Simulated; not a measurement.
The numbers below are computed, except where a source is named.
Species: Fm89+. Configuration: [Ne] 3s1 (the NIST ground configuration). Code: a radial shooting solver on a logarithmic mesh with Libxc functionals. Model: Dirac Kohn-Sham, relativistic LDA (MacDonald-Vosko exchange, VWN5 correlation), spin-unpolarised, spherical densities, finite nucleus; Fermi nuclear charge, rms radius 5.89 fm (estimated from 0.836 A^(1/3) + 0.57 fm).

Radial electron density D(r) = 4 pi r^2 rho(r):

r (bohr)   D(r) (e/bohr)
0.0008561          28.93
0.0009499          32.83
0.001054           37.16
0.001179           42.34
0.001308           47.66
0.001452           53.49
0.001624           60.33
0.001802           67.21
0.002015           75.15
0.002236           82.98
0.002481           91.17
0.002775           100.3
0.003079           108.9
0.003417           117.4
0.003821           126.3
0.00424            134.1
0.004705           141.1
0.005263           147.4
0.005839           152.0
0.006479           154.9
0.007247           156.0
0.008042           155.2
0.008923           152.5
0.009981           147.8
0.01107            142.3
0.01229            136.2
0.01374            130.0
0.01525            125.4
0.01706            122.7
0.01893            122.9
0.021              126.2
0.02349            132.9
0.02607            141.0
0.02892            149.7
0.03235            157.3
0.0359             160.9
0.03983            159.1
0.04455            150.4
0.04943            135.9
0.05485            116.8
0.06135            93.35
0.06808            71.85
0.07554            52.95
0.08449            37.13
0.09375            26.87
0.104              20.10
0.1164             15.26
0.1291             11.84
0.1444             8.561
0.1602             5.805
0.1778             3.517
0.1989             1.766
0.2207            0.7962
0.2448            0.3037
0.2739           0.08754
0.3039           0.02233
0.3372          0.004555
0.3771         0.0006234

D(r) has 2 maxima, at r = 0.00725, 0.0368 bohr, and minima at 0.0178 bohr, inside which lie 2.20 electrons.

Run time: the calculation behind this took 0.04 s of wall time on one thread (processor not recorded).
